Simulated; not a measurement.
Values are calculated unless marked as measured or tabulated.
Problem. Excited configurations of the dubnium ion Db3+: one electron is placed in a higher orbital outside [Rn] 5f14 6d1. The ground configuration is [Rn] 5f14 6d2. Code: a radial shooting solver on a logarithmic mesh with Libxc functionals. Model: non-relativistic Kohn-Sham, SCAN, spin-polarised, spherical densities, point nucleus; open shells are filled with parallel spins first (spin-orbit coupling, left out, can overturn this in heavy ions); meta-GGA in the generalised Kohn-Sham scheme; relativity is left out, which matters for an element this heavy. Excitation = E - E(ground); binding = E(ion) - E, where the ion is the core of charge +4; n* = 4/sqrt(2 binding) in atomic units, and the quantum defect is n - n*.

| outer orbital | excitation (eV) | binding (eV) | n* | quantum defect | eigenvalue (eV) | <r> (bohr) |
|---|---|---|---|---|---|---|
| 6f | 20.140 | 14.597 | 3.862 | 2.138 | -12.165 | 3.997 |
| 7d | 18.804 | 15.933 | 3.696 | 3.304 | -13.899 | 4.609 |
| 7f | 25.244 | 9.493 | 4.789 | 2.211 | -8.198 | 7.241 |

Estimate the row for 7p.

Solution. excitation (eV) 11.591; binding (eV) 23.146; n* 3.067; quantum defect 3.933; eigenvalue (eV) -20.563; <r> (bohr) 3.479. The Delta-SCF ionisation energy is 34.737 eV (NIST Atomic Spectra Database: 33 eV, theoretical). Self-interaction in the functional shifts the binding energies and quantum defects, so they are the method's values and not measured ones. Relativity is left out here, which matters for elements this heavy. Open shells are spherical and high-spin; term and fine-structure splittings are not resolved.

Time and hardware: 6 timed runs behind this needed 0.34 to 0.42 s of wall time each (median 0.36 s), on one thread (processor not recorded).
